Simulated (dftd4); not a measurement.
C2H5S (SMILES [CH2]CS), doublet, geometry from GFN2-xTB; D4 for tpss run with dftd4.

Here is a job for dftd4.
```
$ dftd4 mol.xyz --func tpss --charge 0 --json dftd4.json --noedisp --property

# file mol.xyz
8

C      1.61539525     0.63943463    -0.03512315
C      0.21878868     0.89346518     0.00021965
S     -0.81137019    -0.79030408     0.02102048
H     -1.99136572    -0.17871072    -0.04841009
H     -0.12927624     1.36835515     0.91318129
H     -0.17336809     1.36397293    -0.89715921
H      2.16151512     0.45934979     0.87196639
H      2.10931445     0.43449933    -0.96648507
```

Output, abridged:

```
                    ____  _____ _____     ____  _  _
      -------------|  _ \|  ___|_   _|---|  _ \| || |------------
     |             | | | | |_    | | ___ | | | | || |_           |
     |             | |_| |  _|   | ||___|| |_| |__   _|          |
     |             |____/|_|     |_|     |____/   |_|            |
     |             ===================================           |
     |            E. Caldeweyher, S. Ehlert & S. Grimme          |
     |          Mulliken Center for Theoretical Chemistry        |
     |                    University of Bonn                     |
      -----------------------------------------------------------

Rational (Becke-Johnson) damping: tpss-D4-ATM
---------------------
  s6         1.0000
  s8         1.7660
  s9         1.0000
  a1         0.4282
  a2         4.5426
 alp        16.0000
--------------------

Atomic data, radii in Ångström:
------------------------------------------------------
   Z          R(cov)      r4/r2   hardness         EN
------------------------------------------------------
   6 C        1.0000     1.6431     0.4220     2.5500
  16 S        1.3600     2.1385     0.3892     2.5800
   1 H        0.4267     1.0622     0.4726     2.2000
------------------------------------------------------

Atomic reference systems (in atomic units):
----------------------------------------------------------------------------
   Z        #      CN     q+Z       C6(AA)   #      CN     q+Z       C6(AA)
----------------------------------------------------------------------------
   6 C      1  0.0000  6.0000      49.3833   2  0.9189  5.8288      52.1688
            3  1.9079  5.8579      35.6972   4  2.8312  5.7775      35.8445
            5  3.7487  5.7435      28.6317   6  2.9183  5.8956      32.2504
            7  0.8556  6.2103      25.6194
  16 S      1  0.0000 16.0000     134.5983   2  0.9220 15.8373     145.7512
            3  1.8445 15.7622     148.5324
   1 H      1  0.0000  1.0000       7.6362   2  0.8942  1.0000       3.0374
----------------------------------------------------------------------------

Atomic properties (in atomic units):
----------------------------------------------------------------------------
     #    Z              CN          q      C6(AA)        C8(AA)   alpha(0)
----------------------------------------------------------------------------
     1    6 C        2.8517    -0.2202     35.7078     1032.7330     9.7628
     2    6 C        3.7657    -0.1323     25.8196      746.7470     7.3296
     3   16 S        1.8785    -0.2074    147.2058     7211.7881    20.4566
     4    1 H        0.9228     0.1102      1.6954       20.4946     2.0363
     5    1 H        0.9250     0.1066      1.7257       20.8610     2.0543
     6    1 H        0.9250     0.1060      1.7314       20.9298     2.0577
     7    1 H        0.9262     0.1185      1.6251       19.6450     1.9935
     8    1 H        0.9262     0.1186      1.6245       19.6371     1.9931
----------------------------------------------------------------------------

Molecular properties (in atomic units):
----------------------------------------
 molecular C6                 877.7265
 molecular C8               27776.5957
----------------------------------------

Dispersion energy:      -6.2343467940208E-03 Eh

[Info] JSON dump of results written to 'dftd4.json'
```
